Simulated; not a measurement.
## Energy profile

The step: C₃H₁₀Si (C[SiH](C)C) + HF → C₂H₇FSi (C[SiH](C)F) + CH₄; bonds formed: Si1–F7, C2–H6; bonds broken: Si1–C2, H6–F7 (atoms numbered as in the saddle structure below).

```json
{"atom": "Si1", "x (Å)": "-0.0854", "y (Å)": "0.0127", "z (Å)": "-0.3313"}
{"atom": "C2", "x (Å)": "-0.8367", "y (Å)": "0.9152", "z (Å)": "1.4714"}
{"atom": "C3", "x (Å)": "-0.5634", "y (Å)": "-1.7506", "z (Å)": "-0.6869"}
{"atom": "C4", "x (Å)": "1.4377", "y (Å)": "0.7527", "z (Å)": "-1.1037"}
{"atom": "H5", "x (Å)": "-1.1997", "y (Å)": "0.7971", "z (Å)": "-0.9713"}
{"atom": "H6", "x (Å)": "0.1850", "y (Å)": "0.0957", "z (Å)": "1.4654"}
{"atom": "F7", "x (Å)": "1.0817", "y (Å)": "-0.6711", "z (Å)": "1.1768"}
{"atom": "H8", "x (Å)": "-0.7502", "y (Å)": "1.9452", "z (Å)": "1.1306"}
{"atom": "H9", "x (Å)": "-1.8596", "y (Å)": "0.5594", "z (Å)": "1.3631"}
{"atom": "H10", "x (Å)": "-0.6086", "y (Å)": "0.9129", "z (Å)": "2.5477"}
{"atom": "H11", "x (Å)": "-1.3583", "y (Å)": "-2.0723", "z (Å)": "-0.0082"}
{"atom": "H12", "x (Å)": "-0.9532", "y (Å)": "-1.8259", "z (Å)": "-1.7054"}
{"atom": "H13", "x (Å)": "0.2799", "y (Å)": "-2.4294", "z (Å)": "-0.5604"}
{"atom": "H14", "x (Å)": "2.3074", "y (Å)": "0.1084", "z (Å)": "-0.9765"}
{"atom": "H15", "x (Å)": "1.2585", "y (Å)": "0.9315", "z (Å)": "-2.1672"}
{"atom": "H16", "x (Å)": "1.6649", "y (Å)": "1.7187", "z (Å)": "-0.6440"}
```

Electronic energies by CCSD(T) at an estimated basis limit (MP2 extrapolated from triple and quadruple zeta, plus CCSD(T) − MP2 in triple zeta), on PBE0-D4/def2-TZVP structures; C₃H₁₁FSi, closed shell; no counterpoise correction. Computed with an electronic-structure code (basis: def2-TZVPP and def2-QZVPP); correlated methods freeze the cores. Extrapolation: Hartree–Fock as exp(−7.88 √X), correlation as X^−2.97.

Q: Give the profile in kJ/mol, counted from the separated reactants. (Judge from chemistry; the value comes from the calculation.)

A: The calculation gives:
```
                                                                                                                                                point  kJ/mol
separated: C₃H₁₀Si (linked as [CH3][SiH]([CH3])[CH3]; Si1, C2, C3, C4, H5, H8, H9, H10, H11, H12, H13, H14, H15, H16; singlet) + HF (H6, F7; singlet)     0.0
                                                                                                                                      start structure    -7.7
                                                                                                                                               saddle   153.9
                                                                                                                                        end structure  -152.9
 separated: C₂H₇FSi (linked as [CH3][SiH]([CH3])[F]; Si1, C3, C4, H5, F7, H11, H12, H13, H14, H15, H16; singlet) + CH₄ (C2, H6, H8, H9, H10; singlet)  -149.6
```

The T1 diagnostic stays at or below 0.012.

For scale, one of the runs: CCSD(T)/def2-TZVPP, 320 basis functions, launched by `dft run in.yaml --threads 8 --pin off --events-out ev --progress --plain --max-ram 19148MiB`. Time: 5.4 min of wall clock on 8 CPU threads of an Intel Xeon; the host was shared. Peak host memory: 13 GiB.
